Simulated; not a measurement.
The numbers below are computed, except where a source is named.
Lr VI, 98 electrons, occupied as [Rn] 5f12. Code: a radial shooting solver on a logarithmic mesh with Libxc functionals. Model: scalar-relativistic Kohn-Sham, LDA (Slater exchange, Perdew-Wang correlation), spin-unpolarised, spherical densities, finite nucleus; Fermi nuclear charge, rms radius 5.95 fm (estimated from 0.836 A^(1/3) + 0.57 fm).

Unscreened Slater integrals over Kohn-Sham orbitals (cm^-1).

| integral | value |
|---|---|
| F0(5f,5f) | 214740 |
| F2(5f,5f) | 108080 |
| F4(5f,5f) | 71238 |
| F6(5f,5f) | 52576 |
| F0(5f,6p) | 161800 |
| F2(5f,6p) | 68808 |
| G2(5f,6p) | 39444 |
| G4(5f,6p) | 30186 |
| F0(5f,6s) | 187450 |
| G3(5f,6s) | 54547 |
| F0(5f,5d) | 241850 |
| F2(5f,5d) | 119220 |
| F4(5f,5d) | 78379 |
| G1(5f,5d) | 145510 |
| G3(5f,5d) | 90629 |
| G5(5f,5d) | 64985 |
| F0(6p,6p) | 140560 |
| F2(6p,6p) | 77475 |
| F0(6p,6s) | 153330 |
| G1(6p,6s) | 93673 |
| F0(6p,5d) | 170810 |
| F2(6p,5d) | 57304 |
| G1(6p,5d) | 15994 |
| G3(6p,5d) | 15555 |
| F0(6s,6s) | 172640 |
| F0(6s,5d) | 202440 |
| G2(6s,5d) | 35341 |
| F0(5d,5d) | 282320 |
| F2(5d,5d) | 149020 |
| F4(5d,5d) | 101850 |

Derived for the open shells (J is the average intra-shell exchange parameter used in DFT+U). 5f: F4/F2 = 0.659, F6/F2 = 0.486, J = (286 F2 + 195 F4 + 250 F6)/6435 = 9005 cm^-1.

Timing: the run behind this took 0.13 s of wall time on one thread (processor not recorded).
